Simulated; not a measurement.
Reactions of `[F][Hf]([F])([Cl])[Cl]`.

Calculated with an electronic-structure code (gas phase, PBE0-D4/def2-TZVP geometries, no zero-point term in ΔE). CCSD(T)/CBS adds triple-zeta CCSD(T) − MP2 to the extrapolated MP2 energy (def2 sets, frozen cores). This one scheme is used for every species. def2 core potentials past Kr. For Br, Ge, Hf outer-core shells are correlated without core-valence functions, which leaves a few kJ/mol of doubt a bond. Scalar relativity is left out up to krypton. Each species was taken in one conformer, which may not be the lowest.

(1) Order these by ΔE at CCSD(T)/CBS, lowest first. (Estimate.)
A. `[F][Hf]([F])([Cl])[Cl]` + `C[O][GeH2][SH]` → `[F][Hf]([F])([SH])[Cl]` + `C[O][GeH2][Cl]`
B. `[F][Hf]([F])([Cl])[Cl]` + `C[SiH](S)CCl` → `[F][Hf]([Cl])([Cl])[Cl]` + `C[SiH](S)CF`
C. `[F][Hf]([F])([Cl])[Cl]` + `BOC[SiH2]Br` → `[F][Hf]([F])([Cl])[Br]` + `BOC[SiH2]Cl`
D. `[F][Hf]([F])([Cl])[Cl]` + `C#CBO` → `[OH][Hf]([F])([Cl])[Cl]` + `C#CBF`
E. `[F][Hf]([F])([Cl])[Cl]` + H–F → `[F][Hf]([F])([F])[Cl]` + HCl
F. `[F][Hf]([F])([Cl])[Cl]` + `CNC` → `C[N](C)[Hf]([F])([Cl])[Cl]` + H–F
G. `[F][Hf]([F])([Cl])[Cl]` + `C#[C][ZnH]` → `C#[C][Hf]([F])([Cl])[Cl]` + `[F][ZnH]`
H. `[F][Hf]([F])([Cl])[Cl]` + H₂S → `[F][Hf]([F])([SH])[Cl]` + HCl

Largest T1 diagnostic: 0.018, for `[F][ZnH]`.

Answers

(1) E (-3.3 kcal/mol), C (-0.2 kcal/mol), D (+8.8 kcal/mol), A (+12.2 kcal/mol), B (+14.1 kcal/mol), H (+16.2 kcal/mol), F (+20.1 kcal/mol), G (+24.4 kcal/mol).

Wall times of runs on species here (2 to 13 atoms): PBE0-D4/def2-TZVP relaxation (22 runs), 0.6 to 73 s each on 2 to 4 threads, plus one NVIDIA H100 GPU for 3 of the runs; PBE0-D4/def2-TZVP vibrational analysis (17 runs), 1.2 s to 3.9 min each on 2 to 4 threads, plus one NVIDIA H100 GPU for 2 of the runs. They ran on various AMD EPYC, Arm Neoverse and Intel Xeon processors (where recorded). Some hosts and some GPUs were shared with other jobs. The program was a development build.
